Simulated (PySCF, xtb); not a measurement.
C2H9ClSi3, SMILES C[Si@@H]1C[SiH2][Si@@H]1Cl.

Harmonic wavenumbers (cm⁻¹) from xtb 6.7.1 with GFN2-xTB at its own minimum, in rising order: 46, 66, 104, 118, 155, 179, 288, 349, 355, 380, 449, 496, 511, 553, 587, 599, 642, 647, 694, 698, 758, 806, 813, 830, 961, 1109, 1370, 1477, 1487, 1488, 2135, 2141, 2187, 2204, 2988, 3004, 3030, 3036, 3040.

Problem. What does PBE-D3(BJ)/def2-SVP run with PySCF 2.14.0 give at its own minimum? (Estimate from the structure and the level; the computed values follow.)

Solution. 51, 83, 124, 140, 186, 196, 274, 382, 394, 407, 507, 546, 573, 592, 600, 623, 652, 690, 718, 731, 758, 815, 853, 894, 919, 958, 1213, 1317, 1378, 1379, 2133, 2137, 2142, 2156, 2975, 2992, 3064, 3077, 3082. Paired by order, the mean absolute difference is 43 cm⁻¹ and the zero-point energies are 61.2 and 61.1 kcal/mol.
